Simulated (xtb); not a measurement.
C4H9S (SMILES [CH2]CSCC), doublet, from a rough starting geometry; GFN2-xTB in xtb.

xtb was given this input:
```
$ xtb mol.xyz --gfn 2 --uhf 1 --opt vtight --json

# file mol.xyz
14

C      1.52493705     1.05601791    -0.43085393
C      1.90330393    -0.31033147     0.01609185
S      0.37578444    -1.53356088    -0.39705699
C     -0.94555571    -0.73513255     0.60355766
C     -1.78255069     0.21251245    -0.22093309
H      1.55943850     1.19399760    -1.51408755
H      1.02223291     1.69256322     0.18226803
H      1.91764327    -0.45660540     1.10926848
H      2.60894859    -0.79340272    -0.52832941
H     -0.48652596    -0.25916624     1.46597802
H     -1.58598222    -1.61062625     0.96411334
H     -1.18864955     1.03373185    -0.54488120
H     -2.57174886     0.58604707     0.42600677
H     -2.25141066    -0.28404096    -1.06417863
```

It wrote (shortened):

```
   ID    Z sym.   atoms
    1    6 C      1, 2, 4, 5
    2   16 S      3
    3    1 H      6-14

           -------------------------------------------------
          |                Calculation Setup                |
           -------------------------------------------------

           -------------------------------------------------
          |                 G F N 2 - x T B                 |
           -------------------------------------------------

          ...................................................
          :                      SETUP                      :
          :.................................................:
          :  # basis functions                  35          :
          :  # atomic orbitals                  34          :
          :  # shells                           20          :
          :  # electrons                        31          :
          :  max. iterations                   250          :
          :  Hamiltonian                  GFN2-xTB          :
          :  restarted?                      false          :
          :  GBSA solvation                  false          :
          :  PC potential                    false          :
          :  electronic temp.          300.0000000     K    :
          :  accuracy                    1.0000000          :
          :  -> integral cutoff          0.2500000E+02      :
          :  -> integral neglect         0.1000000E-07      :
          :  -> SCF convergence          0.1000000E-05 Eh   :
          :  -> wf. convergence          0.1000000E-03 e    :
          :  Broyden damping             0.4000000          :
          :  net charge                          0          :
          :  unpaired electrons                  1          :
          ...................................................

 iter      E             dE          RMSdq      gap      omega  full diag
   1    -16.4633392 -0.164633E+02  0.433E+00    3.40       0.0  T
   2    -16.5068804 -0.435412E-01  0.223E+00    3.62       1.0  T
   3    -16.5090726 -0.219219E-02  0.132E+00    3.25       1.0  T
   4    -16.5117928 -0.272020E-02  0.395E-01    3.48       1.0  T
   5    -16.5120397 -0.246866E-03  0.294E-01    3.33       1.0  T
   6    -16.5123339 -0.294215E-03  0.566E-02    3.40       1.0  T
   7    -16.5123374 -0.352259E-05  0.263E-02    3.39       1.0  T
   8    -16.5123379 -0.450681E-06  0.650E-03    3.39       4.1  T
   9    -16.5123380 -0.110189E-06  0.316E-03    3.39       8.5  T
[...]
 * total energy  :   -16.3081320 Eh     change       -0.1201050E-01 Eh
 * total energy  :   -16.3094997 Eh     change       -0.1367697E-02 Eh
 * total energy  :   -16.3095920 Eh     change       -0.9228580E-04 Eh
 * total energy  :   -16.3096193 Eh     change       -0.2726042E-04 Eh
 * total energy  :   -16.3096262 Eh     change       -0.6933778E-05 Eh
 * total energy  :   -16.3096304 Eh     change       -0.4138813E-05 Eh
 * total energy  :   -16.3096331 Eh     change       -0.2756867E-05 Eh
 * total energy  :   -16.3096341 Eh     change       -0.9910288E-06 Eh
 * total energy  :   -16.3096347 Eh     change       -0.5787611E-06 Eh
 * total energy  :   -16.3096350 Eh     change       -0.3527853E-06 Eh
 * total energy  :   -16.3096351 Eh     change       -0.1138799E-06 Eh
 * total energy  :   -16.3096352 Eh     change       -0.5814947E-07 Eh
   *** GEOMETRY OPTIMIZATION CONVERGED AFTER 13 ITERATIONS ***
         :: total energy             -16.309635202489 Eh    ::
[...]

 Mol. C6AA /au·bohr⁶  :       2056.350643
 Mol. C8AA /au·bohr⁸  :      56355.169080
 Mol. α(0) /au        :         71.015763

Wiberg/Mayer (AO) data.
largest (>0.10) Wiberg bond orders for each atom

 ---------------------------------------------------------------------------
     #   Z sym  total        # sym  WBO       # sym  WBO       # sym  WBO
 ---------------------------------------------------------------------------
     1   6 C    3.473 --     2 C    1.241     6 H    0.983     7 H    0.982
                             3 S    0.229
     2   6 C    3.979 --     1 C    1.241     8 H    0.973     9 H    0.955
                             3 S    0.793
     3  16 S    2.090 --     4 C    0.995     2 C    0.793     1 C    0.229
     4   6 C    3.981 --     5 C    1.027     3 S    0.995    10 H    0.974
                            11 H    0.969
     5   6 C    3.995 --     4 C    1.027    14 H    0.986    13 H    0.980
                            12 H    0.980
     6   1 H    0.998 --     1 C    0.983
     7   1 H    0.999 --     1 C    0.982
     8   1 H    0.998 --     2 C    0.973
     9   1 H    0.995 --     2 C    0.955
    10   1 H    0.998 --     4 C    0.974
    11   1 H    0.997 --     4 C    0.969
    12   1 H    0.998 --     5 C    0.980
    13   1 H    0.998 --     5 C    0.980
    14   1 H    0.998 --     5 C    0.986
 ---------------------------------------------------------------------------

Topologies differ in total number of bonds
Writing topology from bond orders to xtbtopo.mol

molecular dipole:
                 x           y           z       tot (Debye)
 q only:       -0.089       0.413       0.291
   full:       -0.182       0.670       0.508       2.187
molecular quadrupole (traceless):
                xx          xy          yy          xz          yz          zz
 q only:        2.891       0.191      -2.830      -0.105      -1.220      -0.061
  q+dip:        2.611       0.448      -4.427      -0.208      -2.190       1.816
   full:        3.591       0.767      -4.467      -0.362      -1.879       0.876

optimized geometry written to: xtbopt.xyz

           -------------------------------------------------
          | TOTAL ENERGY              -16.309635202489 Eh   |
          | GRADIENT NORM               0.000059858048 Eh/α |
          | HOMO-LUMO GAP               3.559783117396 eV   |
           -------------------------------------------------

normal termination of xtb
```
